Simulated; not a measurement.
Consider the redistribution: `[SiH3][CH2][AlH][SiH2]Cl` + `[NH2][AlH][OH]` → `[AlH2][SiH2]Cl` + `[NH2][Al]([OH])[CH2][SiH3]`.

Computed with an electronic-structure code on PBE0-D4/def2-TZVP structures; ΔE is electronic, products minus reactants. CCSD(T)/CBS adds triple-zeta CCSD(T) − MP2 to the extrapolated MP2 energy (def2 sets, frozen cores). This one scheme is used for every species. DFT in def2-TZVPP. B3LYP here is the variant with VWN-RPA as its local correlation; programs differ in this. Each species was taken in one conformer, which may not be the lowest. Close contacts that the SMILES don't draw, and that count in the energies: Cl···Al 2.50 Å in `[SiH3][CH2][AlH][SiH2]Cl`.

```json
{"level": "PBE-D4", "ΔE (kJ/mol)": "10.0", "difference from CCSD(T)/CBS": "7.9"}
{"level": "r2SCAN-D4", "ΔE (kJ/mol)": "7.6", "difference from CCSD(T)/CBS": "5.5"}
{"level": "PBE0-D4", "ΔE (kJ/mol)": "5.8", "difference from CCSD(T)/CBS": "3.7"}
{"level": "B3LYP-D4", "ΔE (kJ/mol)": "1.6", "difference from CCSD(T)/CBS": "-0.5"}
{"level": "ωB97X-V", "ΔE (kJ/mol)": "1.4", "difference from CCSD(T)/CBS": "-0.7"}
{"level": "ωB97M-V", "ΔE (kJ/mol)": "9.2", "difference from CCSD(T)/CBS": "7.1"}
{"level": "B2PLYP", "ΔE (kJ/mol)": "-2.4", "difference from CCSD(T)/CBS": "-4.5"}
{"level": "PBE", "ΔE (kJ/mol)": "5.0", "difference from CCSD(T)/CBS": "2.9"}
{"level": "r2SCAN", "ΔE (kJ/mol)": "6.4", "difference from CCSD(T)/CBS": "4.3"}
{"level": "PBE0", "ΔE (kJ/mol)": "1.3", "difference from CCSD(T)/CBS": "-0.8"}
{"level": "B3LYP", "ΔE (kJ/mol)": "-6.7", "difference from CCSD(T)/CBS": "-8.8"}
{"level": "HF/def2-TZVPP", "ΔE (kJ/mol)": "-23.6", "difference from CCSD(T)/CBS": "-25.7"}
{"level": "MP2/def2-TZVPP", "ΔE (kJ/mol)": "5.3", "difference from CCSD(T)/CBS": "3.2"}
{"level": "SCS-MP2/def2-TZVPP", "ΔE (kJ/mol)": "0.0", "difference from CCSD(T)/CBS": "-2.1"}
{"level": "CCSD/def2-TZVPP", "ΔE (kJ/mol)": "-2.6", "difference from CCSD(T)/CBS": "-4.7"}
{"level": "CCSD(T)/def2-TZVPP", "ΔE (kJ/mol)": "2.2", "difference from CCSD(T)/CBS": "0.1"}
{"level": "HF/def2-QZVPP", "ΔE (kJ/mol)": "-23.9", "difference from CCSD(T)/CBS": "-26.0"}
{"level": "MP2/def2-QZVPP", "ΔE (kJ/mol)": "5.2", "difference from CCSD(T)/CBS": "3.1"}
{"level": "SCS-MP2/def2-QZVPP", "ΔE (kJ/mol)": "-0.6", "difference from CCSD(T)/CBS": "-2.7"}
{"level": "HF/CBS(def2)", "ΔE (kJ/mol)": "-23.9", "difference from CCSD(T)/CBS": "-26.0"}
{"level": "MP2/CBS(def2)", "ΔE (kJ/mol)": "5.2", "difference from CCSD(T)/CBS": "3.1"}
{"level": "CCSD/CBS(def2)", "ΔE (kJ/mol)": "-2.7", "difference from CCSD(T)/CBS": "-4.8"}
{"level": "CCSD(T)/CBS", "ΔE (kJ/mol)": "2.1", "difference from CCSD(T)/CBS": "0"}
```

Largest T1 diagnostic among the species: 0.011.

In def2-TZVPP, CCSD(T) changes the Hartree–Fock value by +25.8 kJ/mol (the triples alone add +4.8 kJ/mol) and MP2 changes it by +28.9 kJ/mol. The D4 term adds +8.3 kJ/mol with B3LYP and +4.5 kJ/mol with PBE0; it sums over pairs of atoms, weighted by their polarisabilities, and B3LYP, whose exchange is more repulsive, gets the larger term.

CCSD(T)/CBS has its own doubt, a few kJ/mol and more with outer-core shells, so smaller differences from it don't rank the levels.

Wall times of runs on species here (7 to 13 atoms): PBE-D4/def2-TZVPP single point (4 runs), 2.3 to 4.6 s each on 2 to 4 threads; CCSD(T)/def2-QZVPP single point, 4.5 s on one NVIDIA H100 GPU, with 2 threads; r2SCAN-D4/def2-TZVPP single point (4 runs), 3.1 to 9.5 s each on 2 to 4 threads; wB97M-V/def2-TZVPP single point (4 runs), 7.5 to 24 s each on 2 to 4 threads; PBE0-D4/def2-TZVP relaxation (4 runs), 19 to 87 s each on 2 to 4 threads; CCSD(T)/def2-TZVPP single point (4 runs), 16 s to 17 min each on 2 to 4 threads. The processor was Arm Neoverse V1 (where recorded). Some hosts and some GPUs were shared, so the times are rough. The program was a development build.
